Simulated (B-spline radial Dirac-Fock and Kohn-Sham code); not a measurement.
Model: multi-electron Dirac-Fock with separately optimised hole states, Breit and Lamb-shift corrections added in first order. Program: an atomic code on a B-spline grid. Correlation energy is missing from these numbers.

Q: Identify the element and charge state from the binding energies below (tabulated ground configuration; the least bound level is included).

```
level  binding energy (eV)
   1s             176823.9
   2s              41521.8
2p3/2              32158.0
   3s              15942.7
3p1/2              15533.3
3p3/2              13311.3
   3d              12591.8
```

A: Bh⁸⁶⁺: Z = 107 with 21 electrons, [Ar] 3d3. The hydrogen-like estimate √(E/Ry) = 114.0 for the K level lies 7.0 above Z (screening lowers it, relativity raises it); the outermost level, at 12591.8 eV, fixes the charge.

Q: Identify the element and charge state from the binding energies below (tabulated ground configuration; the least bound level is included).

```csv
level,binding energy (eV)
1s,20303.7
2p3/2,2819.0
3p1/2,696.6
3p3/2,678.4
3d3/2,514.5
3d5/2,511.2
4s,301.3
```

A: Mo¹³⁺: Z = 42 with 29 electrons, [Ar] 3d10 4s1. The hydrogen-like estimate √(E/Ry) = 38.6 for the K level lies 3.4 below Z (screening lowers it, relativity raises it); the outermost level, at 301.3 eV, fixes the charge.

Q: Identify the element and charge state from the binding energies below (tabulated ground configuration; the least bound level is included).

```csv
level,binding energy (eV)
2p1/2,8970.6
2p3/2,8545.5
3s,3799.7
```

A: La⁴⁶⁺: Z = 57 with 11 electrons, [Ne] 3s1.

Q: Identify the element and charge state from the binding energies below (tabulated ground configuration; the least bound level is included).

```tsv
level	binding energy (eV)
L1	8022.8
M4	1389.3
M5	1363.4
N1	624.3
N4	397.7
N5	392.4
O1	252.2
```

A: Sm¹³⁺: Z = 62 with 49 electrons, [Kr] 4d10 4f1 5s2.

Values without a named source are computed, but for edge energies of neutral atoms, which are taken from tables.
